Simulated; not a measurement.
Input:

Input:
```yaml
crystal:
  periodic: [false, false, false]
  atoms:
    - {symbol: Zr, position_ang: [-0.00000000, -0.00000000, -0.34298148]}
    - {symbol: F, position_ang: [0.00000000, 0.00000000, 1.52436215]}
basis:
  gaussian:
    orbitals: def2-TZVPD
hamiltonian:
  xc: {name: r2SCAN}
total_charge: -1
magnetization: {spin_polarized: true, initial_magnetization: 2}
```

Q: Which total energy does the run end on?

A: -146.91107 Eh (r2SCAN/def2-TZVPD). The basis has 80 functions.

This state (charge -1, triplet) is run at the relaxed geometry of the species with charge 0 and multiplicity 2.

The determinant is spin-contaminated: <S^2> is 2.33 against 2.00 for a pure state.
